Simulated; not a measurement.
Reactions of `[CH3][GeH]([F])[Cl]`.

Computed with an electronic-structure code on PBE0-D4/def2-TZVP structures; ΔE is electronic, products minus reactants. CCSD(T)/CBS is the MP2 limit (def2-TZVPP, def2-QZVPP) plus CCSD(T) − MP2 in def2-TZVPP, frozen cores. This one scheme is used for every species, atoms too. DFT in def2-TZVPP. Open shells (•) are unrestricted, without spin–orbit coupling. Spin–orbit coupling would lower the free atoms: a little for F. Bonds to Ge, Se are less sure, by a few kJ/mol each and by 10 to 20 or more in all where they break to atoms, as the def2 sets lack core-valence functions. Scalar relativity is left out up to krypton. One conformer a species, not always the lowest.

```
                                                           reaction  CCSD(T)/CBS(def2) (kcal/mol)
       `[CH3][GeH]([F])[Cl]` + H₂Se → `[CH3][GeH]([Cl])[SeH]` + H–F                           0.1
`[CH3][GeH]([F])[Cl]` + `O[SiH3]` → `[F][GeH]([Cl])[O][SiH3]` + CH₄                         -13.9
                        `[CH3][GeH]([F])[Cl]` → `[F][Ge][Cl]` + CH₄                             ?
                         `[CH3][GeH]([F])[Cl]` → `CCl` + `[F][GeH]`                          63.8
                     `[CH3][GeH]([F])[Cl]` → F• + `[CH3][GeH][Cl]`•                         134.4
                         `[CH3][GeH]([F])[Cl]` → `[F][GeH2][CH2]Cl`                          40.6
        `[CH3][GeH]([F])[Cl]` → `[CH2]` (triplet) + `[F][GeH2][Cl]`                         116.3
    `[CH3][GeH]([F])[Cl]` + `BCB` → `[BH2][GeH]([CH3])[F]` + `BCCl`                          44.7
        `[CH3][GeH]([F])[Cl]` + H₂Se → `[CH3][GeH]([F])[SeH]` + HCl                             ?
                       `[CH3][GeH]([F])[Cl]` → `[CH3][Ge][F]` + HCl                             ?
```

(1) Fill in the missing values. (Estimate.)

Largest T1 diagnostic: 0.014, for `[F][GeH]`.

## Answers

(1) Computed: `[CH3][GeH]([F])[Cl]` → `[F][Ge][Cl]` + CH₄: +9.4 kcal/mol; `[CH3][GeH]([F])[Cl]` + H₂Se → `[CH3][GeH]([F])[SeH]` + HCl: +3.9 kcal/mol; `[CH3][GeH]([F])[Cl]` → `[CH3][Ge][F]` + HCl: +45.1 kcal/mol.

Wall-clock times of runs on species here (2 to 10 atoms): PBE0-D4/def2-TZVPP single point (20 runs), 0.15 to 4.2 s each on 2 to 4 threads; CCSD(T)/def2-QZVPP single point (7 runs), 0.75 to 29 s each on 2 threads; PBE0-D4/def2-TZVP relaxation (20 runs), 0.65 to 42 s each on 2 to 4 threads; CCSD(T)/def2-TZVPP single point (20 runs), 0.25 s to 4 min each on 2 to 4 threads; MP2/def2-QZVPP single point (13 runs), 4.3 to 30 s each on 2 to 4 threads; PBE0-D4/def2-TZVP vibrational analysis (18 runs), 1.2 s to 3 min each on 2 to 4 threads. They ran on AMD EPYC 7R13 or Arm Neoverse V1 (where recorded). Some hosts were shared with other jobs. The program was a development build.
